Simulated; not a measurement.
Species: Es4+. Configuration: [Xe] 4f14 5d10 5f10 6s1 6p6 (not the ground configuration). Calculated with a radial shooting solver on a logarithmic mesh with Libxc functionals: scalar-relativistic Kohn-Sham, PBEsol, spin-polarised, spherical densities, finite nucleus; open shells are filled with parallel spins first (spin-orbit coupling, left out, can overturn this in heavy ions); Fermi nuclear charge, rms radius 5.85 fm (estimated from 0.836 A^(1/3) + 0.57 fm).

Normalised radial functions P(r) = r R(r), r in bohr:

r         6s down
0.002507   0.1356
0.003344   0.1462
0.004496   0.1494
0.005996   0.1398
0.008062   0.1104
0.01075    0.0574
0.01434   -0.0205
0.01928   -0.1162
0.02572   -0.1963
0.03457   -0.2159
0.04611   -0.1262
0.06151    0.0702
0.08269    0.2722
0.1103     0.2715
0.1471    -0.0227
0.1978    -0.3815
0.2638    -0.3157
0.3546     0.2464
0.473      0.6093
0.6309     0.1876
0.8482    -0.6781
1.131     -1.0865
1.509     -0.8535
2.029     -0.3889
2.706     -0.1041
3.638     -0.0136
4.852     -0.0008

6s down (empty): eigenvalue -100.50 eV, 5 radial nodes at r = 0.0134, 0.0561, 0.145, 0.316, 0.674 bohr, <r> = 1.25 bohr, 90 % of the charge inside 1.78 bohr.

Timing: the calculation behind this took 0.33 s on one thread (processor not recorded).
